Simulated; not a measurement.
Rf4+, 100 electrons, occupied as [Hg] 5f14 6p5.75 7s0.25 (fractional occupations, a model configuration).

All-electron calculation, scalar-relativistic Kohn-Sham, PBEsol, spin-polarised, spherical densities, finite nucleus; open shells are filled with parallel spins first (spin-orbit coupling, left out, can overturn this in heavy ions); Fermi nuclear charge, rms radius 5.95 fm (estimated from 0.836 A^(1/3) + 0.57 fm). Program: a radial shooting solver on a logarithmic mesh with Libxc functionals.

Energy parts (eV):
part                       energy
total                 -1046252.51
kinetic                1308363.89
electron-nucleus      -2716484.44
Hartree                 377727.18
exchange-correlation    -15859.14

Orbitals (lengths in bohr, moments of r in powers of bohr; <r^-3> diverges for s and p1/2):
| orbital | occ. | eigenvalue (eV) | <r^-3> |
|---|---|---|---|
| 1s up | 1 | -157637.1 | - |
| 1s down | 1 | -157637.1 | - |
| 2s up | 1 | -31010.31 | - |
| 2s down | 1 | -31010.30 | - |
| 2p up | 3 | -24449.40 | 81630 |
| 2p down | 3 | -24449.39 | 81630 |
| 3s up | 1 | -8155.803 | - |
| 3s down | 1 | -8155.794 | - |
| 3p up | 3 | -6382.766 | 20800 |
| 3p down | 3 | -6382.756 | 20800 |
| 3d up | 5 | -5129.455 | 2028 |
| 3d down | 5 | -5129.445 | 2028 |
| 4s up | 1 | -2251.348 | - |
| 4s down | 1 | -2251.333 | - |
| 4p up | 3 | -1675.394 | 5828 |
| 4p down | 3 | -1675.378 | 5828 |
| 4d up | 5 | -1197.805 | 529.7 |
| 4d down | 5 | -1197.787 | 529.7 |
| 4f up | 7 | -727.3515 | 123.3 |
| 4f down | 7 | -727.3353 | 123.3 |
| 5s up | 1 | -563.8877 | - |
| 5s down | 1 | -563.8590 | - |
| 5p up | 3 | -376.6117 | 1560 |
| 5p down | 3 | -376.5849 | 1560 |
| 5d up | 5 | -209.7010 | 120.5 |
| 5d down | 5 | -209.6612 | 120.6 |
| 6s up | 1 | -117.4385 | - |
| 6s down | 1 | -117.2493 | - |
| 6p up | 3 | -72.8123 | 254.2 |
| 6p down | 2.75 | -72.5357 | 255.1 |
| 5f up | 7 | -57.6666 | 16.55 |
| 5f down | 7 | -57.5552 | 16.59 |
| 6d up | 0 | -36.9237 | 11.38 |
| 7s up | 0.25 | -36.6552 | - |
| 6d down | 0 | -36.5283 | 11.47 |
| 7s down | 0 | -36.1920 | - |
| 7p up | 0 | -26.6042 | 49.16 |

The highest occupied level is 7s up at -36.655 eV. The configuration is held as typed, so some empty levels lie below it. The density falls to 0.001 e/bohr^3 at r = 3.24 bohr. Summed over all electrons, <r^2> = 43.82 bohr^2, which gives a Langevin (diamagnetic) susceptibility term of -34.7 x 10^-6 cm^3/mol. Spin moment in Bohr magnetons: 0.5. The electron density at the nucleus is 1.948e+07 e/bohr^3 (large components only). The spin density at the nucleus is 234.5 e/bohr^3 (1s -0.4, 2s 0.6, 3s 0.6, 4s 0.0, 5s 0.8, 6s -10.4, 7s 243.3).

Run time: the run behind this took 0.36 s of wall time on one thread (processor not recorded).
